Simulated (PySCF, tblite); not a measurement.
Isomers of C4H11FSi2. Method: GFN2-xTB as coded in tblite; computed harmonic values from a numerical Hessian at the method's own geometry, unscaled. This tight-binding method is rough: wavenumbers can miss measured ones by several per cent, in bad cases by 10 to 20. Modes of hydrogen on silicon can be 10 to 20 % off. One conformer each.

Electronic energies: PBE0/pcSseg-1 single points on the GFN2-xTB geometries (PySCF, gas phase).

```json
{"SMILES": "C=CCC[SiH2][SiH2]F", "electronic energy, lowest = 0 (kJ/mol)": "0.0"}
{"SMILES": "C[C@@H]1[SiH2]C[Si@H]1CF", "electronic energy, lowest = 0 (kJ/mol)": "83.1"}
{"SMILES": "FC/C(=C\\[SiH3])C[SiH3]", "electronic energy, lowest = 0 (kJ/mol)": "163.6"}
{"SMILES": "F[C@H]1CC[SiH2]C[SiH2]1", "electronic energy, lowest = 0 (kJ/mol)": "15.9"}
```

Task: How do GFN2-xTB zero-point energies change the relative energies?

Result: 
```csv
SMILES,ZPE (kJ/mol),of it from modes above 1550 cm⁻¹,electronic (kJ/mol),"with ZPE, lowest = 0 (kJ/mol)",lowest mode (cm⁻¹),rings
C=CCC[SiH2][SiH2]F,347.3,189.8,0.0,0.0,22,0
F[C@H]1CC[SiH2]C[SiH2]1,352.9,177.3,15.9,21.5,73,1
C[C@@H]1[SiH2]C[Si@H]1CF,353.7,183.5,83.1,89.4,26,1
FC/C(=C\[SiH3])C[SiH3],332.9,179.9,163.6,149.2,20,0
```

The zero-point energies span 20.8 kJ/mol, from `FC/C(=C\[SiH3])C[SiH3]` to `C[C@@H]1[SiH2]C[Si@H]1CF`. The order is unchanged.

Task: And how do the electronic energies of GFN2-xTB itself compare?

Result: `C=CCC[SiH2][SiH2]F` 0.0; `F[C@H]1CC[SiH2]C[SiH2]1` 83.4; `C[C@@H]1[SiH2]C[Si@H]1CF` 189.2; `FC/C(=C\[SiH3])C[SiH3]` 129.7 kJ/mol, lowest = 0. Against the energies above, taken from the same isomer `C=CCC[SiH2][SiH2]F`, the largest difference is 106.1 kJ/mol.

Wall time of the runs with 18 atoms in the input: PBE0/pcSseg-1 NMR shielding in PySCF (4 runs), 37 to 69 s each. They ran on one thread of Arm Neoverse N1 or Arm Neoverse V1. The hosts were shared with other jobs, which can slow a run.
